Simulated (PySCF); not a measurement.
CH$_{3}$Cd (SMILES [CH3][Cd]), doublet, at a GFN2-xTB geometry (such geometries of metal compounds can be far from the true shape) (the spin is typed, not shown lowest) (core potentials on Cd).

Here is a job for PySCF.
```python
from pyscf import gto, scf, dft, solvent

mol = gto.Mole()
mol.atom = '''
    Cd   -0.28413206   -0.17650872   -0.22797985
    C     1.43578710    0.89194067    1.15203660
    H     1.99632831    0.11099801    1.66201753
    H     0.94016567    1.54149300    1.87078524
    H     2.08712220    1.46828336    0.49801051
'''
mol.basis = 'def2-svpd'
mol.ecp = {'Cd': 'def2-svpd'}
mol.spin = 1
mol.verbose = 3
mol.build()

mf = dft.UKS(mol)
mf.xc = 'pbe0'
mf = mf.ddCOSMO()
mf.with_solvent.eps = 2.3741
mf.kernel()
mf.analyze()
```

### Question
What is the computed total energy (PBE0/def2-SVPD, ddCOSMO(toluene) (PySCF))?

### Answer
-207.5110 Eh

### Question
Predict the HOMO energy from PBE0/def2-SVPD, ddCOSMO(toluene).

### Answer
-4.41 eV

### Question
What is the computed dipole moment (PBE0/def2-SVPD, ddCOSMO(toluene))?

### Answer
1.10 D

### Question
Estimate the number of basis functions that PBE0/def2-SVPD, ddCOSMO(toluene) returns for this input.

### Answer
78

These values belong to the state on which the SCF converged, which isn't shown to be the lowest.

### Question
Roughly what does it cost on one core?

### Answer
around 15 core-seconds (rough).
